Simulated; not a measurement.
`C[CH2][Al]([CH3])[CH3]` + H₂O → `[CH3][Al]([CH3])[OH]` + ethane  (formal hydrolysis of the Al–C bond)

Program: an electronic-structure code. Geometries: PBE0-D4/def2-TZVP. ΔE: electronic, gas phase. CBS: MP2 limit from def2 TZ/QZ plus the TZ coupled-cluster correction, frozen cores. This one scheme is used for every species. DFT in def2-TZVPP. B3LYP here is the variant with VWN-RPA as its local correlation; programs differ in this. One conformer a species, not always the lowest.

(1) Is it downhill or uphill in electronic energy at CCSD(T)/CBS, and by how much? (Estimate.)

(2) What do these levels give: PBE0-D4, r2SCAN0-D4, ωB97M-V, B2PLYP, revPBE, BLYP, B3LYP, LC-ωPBE, RPA@PBE/def2-TZVPP, CCSD(T)/def2-SVP, CCSD(T)/def2-TZVPP, SCS-MP2/def2-QZVPP? (Best estimate.)

Largest T1 diagnostic among the species: 0.011.

Answers

(1) The program gave: Downhill: ΔE = -159.3 kJ/mol.

(2) The calculation gave: PBE0-D4 -154.8, r2SCAN0-D4 -164.0, ωB97M-V -161.4, B2PLYP -170.9, revPBE -158.9, BLYP -172.6, B3LYP -172.2, LC-ωPBE -163.0, RPA@PBE/def2-TZVPP -160.1, CCSD(T)/def2-SVP -170.6, CCSD(T)/def2-TZVPP -162.2, SCS-MP2/def2-QZVPP -166.1 kJ/mol.

At CCSD(T), def2-SVP lies −11.4 kJ/mol from the extrapolated value and def2-TZVPP −2.9 kJ/mol. Leaving LDA and LC-ωPBE aside and taking each functional with its dispersion term where it has one, the values, not all of them listed here, spread over 19.5 kJ/mol, from B2PLYP to revPBE-D4. In def2-TZVPP, CCSD(T) changes the Hartree–Fock value by +17.2 kJ/mol (the triples alone add +2.4 kJ/mol) and MP2 changes it by +15.3 kJ/mol.

Wall-clock times of runs on species here (3 to 16 atoms): revPBE-D4/def2-TZVPP single point (4 runs), 0.2 to 4.5 s each; r2SCAN0-D4/def2-TZVPP single point (4 runs), 0.4 to 11 s each; MP2/def2-QZVPP single point (2 runs), 43 to 44 s each; PBE0-D4/def2-TZVP vibrational analysis (4 runs), 0.8 s to 4.8 min each. They ran on 2 to 4 threads of Arm Neoverse V1 (where recorded). Some hosts were shared, so the times are rough. The program was a development build.
